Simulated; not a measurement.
`COC(OC)(OC)OC`. The species carries charge 0 and has multiplicity 1. All single points use the PBE0-D4/def2-TZVP geometry. It is one conformer, not always the lowest.

```xyz
21

C     0.653    0.987    2.045
O     0.005    1.129    0.795
C     0.000    0.000    0.000
O    -0.603    0.331   -1.197
C    -0.041    1.439   -1.873
O     1.309   -0.414   -0.153
C     1.485   -1.608   -0.890
O    -0.710   -1.046    0.555
C    -2.097   -0.818    0.718
H     0.418    1.887    2.612
H     1.735    0.903    1.921
H     0.284    0.110    2.583
H    -0.501    1.457   -2.861
H     1.042    1.328   -1.979
H    -0.256    2.372   -1.349
H     2.555   -1.699   -1.069
H     1.131   -2.475   -0.327
H     0.958   -1.562   -1.847
H    -2.610   -0.800   -0.245
H    -2.283    0.124    1.241
H    -2.472   -1.646    1.319
```

Question: What is the dipole moment at r2SCAN/def2-TZVPP? (An estimate is asked.)

Answer: The calculation gave: 0.00 D, zero by symmetry or nearly so.

Question: Give the Mulliken charges with r2SCAN, ωB97M-V, B3LYP in def2-TZVPP. (An estimate is asked.)

Answer: the program gave:
```tsv
atom	r2SCAN	ωB97M-V	B3LYP
C1	-0.02	-0.20	-0.15
O2	-0.33	-0.32	-0.34
C3	0.57	0.56	0.64
O4	-0.33	-0.32	-0.34
C5	-0.02	-0.20	-0.15
O6	-0.33	-0.32	-0.34
C7	-0.02	-0.20	-0.15
O8	-0.33	-0.32	-0.34
C9	-0.02	-0.20	-0.15
H10	0.07	0.12	0.11
H11	0.07	0.13	0.11
H12	0.07	0.12	0.10
H13	0.07	0.12	0.11
H14	0.07	0.12	0.10
H15	0.07	0.13	0.11
H16	0.07	0.12	0.11
H17	0.07	0.13	0.11
H18	0.07	0.12	0.10
H19	0.07	0.13	0.11
H20	0.07	0.12	0.10
H21	0.07	0.12	0.11
```

B3LYP here is the variant with VWN-RPA as its local correlation; programs differ in this.

Wall times of runs on this molecule (21 atoms): PBE0-D4/def2-TZVPP single point, 9 s; wB97M-V/def2-TZVPP single point, 9 s; B97M-V/def2-TZVPP single point, 11 s; PBE0-D4/def2-TZVP relaxation, 21 s. They ran on one NVIDIA H100 GPU, with 4 threads of AMD EPYC 7R13. The hosts and some GPUs were shared with other jobs. The program was a development build.
